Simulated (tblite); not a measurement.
Parent: `[N:1]#[C:2][SiH:3]1[SiH2:4][CH2:5][SiH2:6]1`, C2H7NSi3.

The geometries are computed with GFN2-xTB (gas phase). One conformer each, not checked by frequencies here.

```csv
coordinate of the parent,value
N1≡C2,1.148 Å
C2–Si3,1.864 Å
Si3–Si4,2.350 Å
Si4–C5,1.934 Å
C5–Si6,1.934 Å
Si3–Si6,2.349 Å
N1–C2–Si3,178.0°
C2–Si3–Si4,114.2°
C2–Si3–Si6,114.1°
Si4–Si3–Si6,81.4°
Si3–Si4–C5,86.9°
Si4–C5–Si6,104.8°
Si3–Si6–C5,86.9°
```

How does the shared frame change in `[N:1]#[C:2][Si:3]1([C:4](=[O:5])[OH:6])[SiH2:7][CH2:8][SiH2:9]1` with C2–Si3–C4–O5 -179°, Si3–C4–O6–H -179°, C3H7NO2Si3? Atoms pair as N1 = N1, C2 = C2, Si3 = Si3, Si4 = Si7, C5 = C8, Si6 = Si9 (parent first).

```tsv
parent	relative	value in the relative	change
N1≡C2	N1≡C2	1.148 Å	0.000
C2–Si3	C2–Si3	1.867 Å	+0.003
Si3–Si4	Si3–Si7	2.359 Å	+0.009
Si4–C5	Si7–C8	1.934 Å	0.000
C5–Si6	C8–Si9	1.934 Å	0.000
Si3–Si6	Si3–Si9	2.358 Å	+0.009
N1–C2–Si3	N1–C2–Si3	176.7°	-1.3
C2–Si3–Si4	C2–Si3–Si7	120.5°	+6.3
C2–Si3–Si6	C2–Si3–Si9	118.5°	+4.4
Si4–Si3–Si6	Si7–Si3–Si9	81.4°	0.0
Si3–Si4–C5	Si3–Si7–C8	86.6°	-0.3
Si4–C5–Si6	Si7–C8–Si9	105.3°	+0.5
Si3–Si6–C5	Si3–Si9–C8	86.7°	-0.2
```

Of the parent's bonds, Si3–Si4 and Si3–Si6 change most and about equally (+0.009 Å). Bonds of the relative outside the shared frame: Si3–C4 1.909, C4=O5 1.208, C4–O6 1.334 Å.

How does the shared frame change in `[N:1]#[C:2][Si:3]1([C:4]([F:5])([F:6])[F:7])[SiH2:8][CH2:9][SiH2:10]1`, C3H6F3NSi3? Atoms pair as N1 = N1, C2 = C2, Si3 = Si3, Si4 = Si8, C5 = C9, Si6 = Si10 (parent first).

| parent | relative | value in the relative | change |
| --- | --- | --- | --- |
| N1≡C2 | N1≡C2 | 1.147 Å | -0.001 |
| C2–Si3 | C2–Si3 | 1.866 Å | +0.002 |
| Si3–Si4 | Si3–Si8 | 2.358 Å | +0.008 |
| Si4–C5 | Si8–C9 | 1.937 Å | +0.003 |
| C5–Si6 | C9–Si10 | 1.937 Å | +0.003 |
| Si3–Si6 | Si3–Si10 | 2.358 Å | +0.009 |
| N1–C2–Si3 | N1–C2–Si3 | 176.4° | -1.6 |
| C2–Si3–Si4 | C2–Si3–Si8 | 125.3° | +11.1 |
| C2–Si3–Si6 | C2–Si3–Si10 | 125.3° | +11.2 |
| Si4–Si3–Si6 | Si8–Si3–Si10 | 82.2° | +0.8 |
| Si3–Si4–C5 | Si3–Si8–C9 | 85.7° | -1.2 |
| Si4–C5–Si6 | Si8–C9–Si10 | 106.4° | +1.6 |
| Si3–Si6–C5 | Si3–Si10–C9 | 85.7° | -1.2 |

Of the parent's bonds, Si3–Si4 and Si3–Si6 change most and about equally (+0.008 to +0.009 Å). Bonds of the relative outside the shared frame: Si3–C4 1.961, C4–F5 1.347, C4–F6 1.356, C4–F7 1.347 Å. Point group Cs → Cs.

How does the shared frame change in `[N:1]#[C:2][Si:3]1([OH:4])[SiH2:5][CH2:6][SiH2:7]1` with C2–Si3–O4–H -46°, C2H7NOSi3? Atoms pair as N1 = N1, C2 = C2, Si3 = Si3, Si4 = Si5, C5 = C6, Si6 = Si7 (parent first).

```csv
parent,relative,value in the relative,change
N1≡C2,N1≡C2,1.148 Å,0.000
C2–Si3,C2–Si3,1.875 Å,+0.011
Si3–Si4,Si3–Si5,2.334 Å,-0.016
Si4–C5,Si5–C6,1.935 Å,+0.001
C5–Si6,C6–Si7,1.936 Å,+0.002
Si3–Si6,Si3–Si7,2.345 Å,-0.004
N1–C2–Si3,N1–C2–Si3,178.3°,+0.3
C2–Si3–Si4,C2–Si3–Si5,119.2°,+5.0
C2–Si3–Si6,C2–Si3–Si7,113.2°,-0.9
Si4–Si3–Si6,Si5–Si3–Si7,82.3°,+0.9
Si3–Si4–C5,Si3–Si5–C6,86.3°,-0.6
Si4–C5–Si6,Si5–C6–Si7,105.3°,+0.5
Si3–Si6–C5,Si3–Si7–C6,86.0°,-0.9
```

Of the parent's bonds, Si3–Si4 changes most (-0.016 Å). Bonds of the relative outside the shared frame: Si3–O4 1.636 Å. Point group Cs → C1.

How does the shared frame change in `[CH2:1]=[CH:2][CH2:3][Si:4]1([C:5]#[N:6])[SiH2:7][CH2:8][SiH2:9]1` with C1–C2–C3–Si4 101°, C2–C3–Si4–C5 179°, C5H11NSi3? Atoms pair as N1 = N6, C2 = C5, Si3 = Si4, Si4 = Si7, C5 = C8, Si6 = Si9 (parent first).

| parent | relative | value in the relative | change |
| --- | --- | --- | --- |
| N1≡C2 | N6≡C5 | 1.148 Å | 0.000 |
| C2–Si3 | C5–Si4 | 1.871 Å | +0.007 |
| Si3–Si4 | Si4–Si7 | 2.355 Å | +0.005 |
| Si4–C5 | Si7–C8 | 1.933 Å | -0.001 |
| C5–Si6 | C8–Si9 | 1.932 Å | -0.002 |
| Si3–Si6 | Si4–Si9 | 2.357 Å | +0.008 |
| N1–C2–Si3 | N6–C5–Si4 | 177.9° | -0.1 |
| C2–Si3–Si4 | C5–Si4–Si7 | 116.4° | +2.2 |
| C2–Si3–Si6 | C5–Si4–Si9 | 116.0° | +1.9 |
| Si4–Si3–Si6 | Si7–Si4–Si9 | 81.6° | +0.2 |
| Si3–Si4–C5 | Si4–Si7–C8 | 86.4° | -0.5 |
| Si4–C5–Si6 | Si7–C8–Si9 | 105.5° | +0.7 |
| Si3–Si6–C5 | Si4–Si9–C8 | 86.4° | -0.5 |

Of the parent's bonds, C2–Si3 and Si3–Si6 change most and about equally (+0.007 to +0.008 Å). Bonds of the relative outside the shared frame: C1=C2 1.322, C2–C3 1.484, C3–Si4 1.928 Å. Point group Cs → C1.

How does the shared frame change in `[N:1]#[C:2][Si:3]1([CH:4]=[O:5])[SiH2:6][CH2:7][SiH2:8]1` with C2–Si3–C4–O5 180°, C3H7NOSi3? Atoms pair as N1 = N1, C2 = C2, Si3 = Si3, Si4 = Si6, C5 = C7, Si6 = Si8 (parent first).

| parent | relative | value in the relative | change |
| --- | --- | --- | --- |
| N1≡C2 | N1≡C2 | 1.148 Å | 0.000 |
| C2–Si3 | C2–Si3 | 1.868 Å | +0.004 |
| Si3–Si4 | Si3–Si6 | 2.360 Å | +0.010 |
| Si4–C5 | Si6–C7 | 1.934 Å | 0.000 |
| C5–Si6 | C7–Si8 | 1.934 Å | 0.000 |
| Si3–Si6 | Si3–Si8 | 2.361 Å | +0.012 |
| N1–C2–Si3 | N1–C2–Si3 | 178.2° | +0.2 |
| C2–Si3–Si4 | C2–Si3–Si6 | 119.5° | +5.3 |
| C2–Si3–Si6 | C2–Si3–Si8 | 119.5° | +5.4 |
| Si4–Si3–Si6 | Si6–Si3–Si8 | 81.3° | -0.1 |
| Si3–Si4–C5 | Si3–Si6–C7 | 86.7° | -0.2 |
| Si4–C5–Si6 | Si6–C7–Si8 | 105.4° | +0.6 |
| Si3–Si6–C5 | Si3–Si8–C7 | 86.7° | -0.2 |

Of the parent's bonds, Si3–Si6 changes most (+0.012 Å). Bonds of the relative outside the shared frame: Si3–C4 1.909, C4=O5 1.209 Å. Point group Cs → Cs.

Cost: 6 timed runs behind this (GFN2-xTB geometry optimisation; inputs of 13 to 20 atoms) took 0.78 to 2 s of wall time each (median 0.97 s), on one thread of Arm Neoverse N1 or Arm Neoverse V2. The hosts were shared with other jobs.
